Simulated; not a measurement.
The numbers below are computed, except where a source is named.
N III, configuration [He] 2s2 2p(up 0.75, down 0.25) (fractional occupations, a model configuration).

Level of theory: non-relativistic Kohn-Sham, r2SCAN, spin-polarised, spherical densities, point nucleus; meta-GGA in the generalised Kohn-Sham scheme (a radial shooting solver on a logarithmic mesh with Libxc functionals).

Energy parts (eV):
part                     energy
total                 -1438.840
kinetic                1435.660
electron-nucleus      -3216.983
Hartree                 498.294
exchange-correlation   -155.812

Orbitals (lengths in bohr, moments of r in powers of bohr):
| orbital | occ. | eigenvalue (eV) | <r^2> | <1/r> |
|---|---|---|---|---|
| 1s up | 1 | -428.7098 | 0.07092 | 6.645 |
| 1s down | 1 | -428.1925 | 0.07064 | 6.652 |
| 2s up | 1 | -50.6657 | 1.611 | 1.236 |
| 2s down | 1 | -49.1014 | 1.645 | 1.220 |
| 2p up | 0.75 | -37.9320 | 1.594 | 1.139 |
| 2p down | 0.25 | -36.3046 | 1.641 | 1.125 |

The highest occupied level is 2p down at -36.305 eV. Spin moment in Bohr magnetons: 0.5. Summed over all electrons, <r^2> = 5.004 bohr^2, which gives a Langevin (diamagnetic) susceptibility term of -3.96 x 10^-6 cm^3/mol. The density falls to 0.001 e/bohr^3 at r = 2.68 bohr. The electron density at the nucleus is 209.8 e/bohr^3. Virial ratio -V/T = 2.00222. The spin density at the nucleus is 0.0129 e/bohr^3 (1s -0.1873, 2s 0.2002), a Fermi contact field of 0.674 T.

Timing: the calculation behind this took 0.1 s of wall time on one thread (processor not recorded).
